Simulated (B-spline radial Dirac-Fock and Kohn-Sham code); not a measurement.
These are calculated numbers from a B-spline atomic structure program; the model is Dirac-Fock (average of configuration) total-energy differences with a finite nucleus, the Breit interaction including its frequency dependence, and self-energy and vacuum-polarisation corrections. Free neutral atoms.

Question: Order these X-ray lines by photon energy, lowest first.
A. Am Lα2
B. Bk Lβ6
C. Ta Lβ2
D. Bi Lγ5
E. Ra Lβ6
F. Md Lβ15

Answer: C (9649.1 eV), E (14229.1 eV), A (14410.7 eV), D (14765.6 eV), B (17679.5 eV), F (20245.7 eV).
